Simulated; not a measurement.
A made-up structure of C2H2NSi, doublet:

C1  (1.239, -0.409, -0.747)
N2  (0.331, -0.458, -0.413)
Si3  (-1.291, -0.835, 0.006)
C4  (-1.038, 0.670, 0.827)
H5  (2.087, -0.359, -1.058)
H6  (-1.329, 1.391, 1.385)
(Å)

It is relaxed with PBE-D4/def2-SVP and then PBE0-D4/def2-TZVP. Atoms count as bonded within 1.22 times the sum of their covalent radii (H–H: 0.88 Å). The end point is not checked to be a true minimum.

**Question.** Does its bonding change? (Judge from chemistry; the calculation decides.)

**Answer.** The calculation gives: No: no bond forms or breaks.

Where it ends: The first stage lowers the energy by 5.77 eV in 9 steps. It ends as C₂H₂NSi ([CH][N][Si][CH]):
| atom | x (Å) | y (Å) | z (Å) |
| --- | --- | --- | --- |
| C1 | 1.5134 | -0.5304 | -0.9318 |
| N2 | 0.4604 | -0.4864 | -0.4826 |
| Si3 | -1.3751 | -0.6978 | 0.1239 |
| C4 | -1.3204 | 0.7692 | 1.0008 |
| H5 | 2.4966 | -0.5681 | -1.3493 |
| H6 | -1.7748 | 1.5136 | 1.6391 |

Labels in which every atom is bracketed show which atoms are joined, not bond orders.

For scale, one of the runs: PBE0-D4/def2-TZVP relaxation, 142 basis functions, launched by `dft run in.yaml --threads 2 --pin off --events-out ev --progress --plain --max-ram 4352MiB`. The run took about 40 s on 2 CPU threads of an Arm Neoverse V1 (shared host).
